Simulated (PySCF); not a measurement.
Labels have come off several samples. The candidates:

A. `C#C[P@H](=O)c1ccccc1`
B. SMILES C#Cc1oc2ccccc2p1
C. SMILES O=[P@@H]1C=C1c1ccccc1

Spectrum 1. 1H NMR (300 MHz, computed): δ 9.19 (m, 1H), 8.03 (m, 2H), 7.95 (m, 1H), 7.83 (m, 2H), 7.79 (m, 1H). 13C{1H} NMR (computed): δ 177.8 (C), 154.8 (CH), 137.6 (CH), 136.6 (CH), 134.6 (CH), 132.1 (C).

Spectrum 2. 1H NMR (300 MHz, computed): δ 8.41 (m, 1H), 7.96 (m, 1H), 7.83 (m, 1H), 7.63 (m, 1H), 3.90 (s, 1H). 13C{1H} NMR (computed): δ 185.5 (C), 164.0 (C), 147.3 (C), 135.1 (CH), 133.1 (CH), 128.2 (CH), 119.1 (CH), 101.7 (CH), 82.5 (C).

Spectrum 3. 1H NMR (300 MHz, computed): δ 8.13 (m, 1H), 8.06 (m, 2H), 7.84 (m, 1H), 7.82 (m, 2H), 2.34 (m, 1H). 13C{1H} NMR (computed): δ 138.1 (CH), 137.1 (C), 136.1 (CH), 133.9 (CH), 96.9 (CH), 86.2 (C).

[PySCF: structure optimised with GFN2-xTB; PBE0/pcSseg-1 with gauge-including orbitals; no solvent model; equivalent nuclei averaged; one conformer; relativity neglected]

Shifts are taken against calculated references (same method and geometry level): 1H (σ = 31.72 ppm) and 13C (σ = 186.93 ppm) against TMS. Splittings of carbon signals by F and P are missing where no couplings were computed. Where no couplings were computed, multiplicities follow the n + 1 count of equivalent neighbours, and m marks all less simple cases (inequivalent or close neighbours, rings, F or P nearby). Shifts are as computed. Against solution values, carbons near 30 ppm lie about +3 ppm off and those near 130 ppm about +5 ppm. Of 1211 compounds with measured shifts, 218 miss one by over three times the rms of a fit or turn the order of signals round; such compounds aren't used in these exercises.

Match each spectrum to its structure.

## Answers

1–C, 2–B, 3–A.

- Spectrum 1 (C): 6 13C signals; δC 154.8 is an alkene CH; δC 137.6 is an aromatic CH.
- Spectrum 2 (B): 9 13C signals; δC 135.1 is an aromatic CH; δC 133.1 is an aromatic CH.
- Spectrum 3 (A): 6 13C signals; δC 138.1 is an aromatic CH; δC 136.1 is an aromatic CH.

Run times: 3 timed runs behind this (PBE0/pcSseg-1 NMR shielding; inputs of 16 to 17 atoms) took 58 s to 1.9 min of wall time each, on one thread of Arm Neoverse V1 or Intel Xeon Platinum 8375C (where recorded). Some hosts were shared with other jobs.
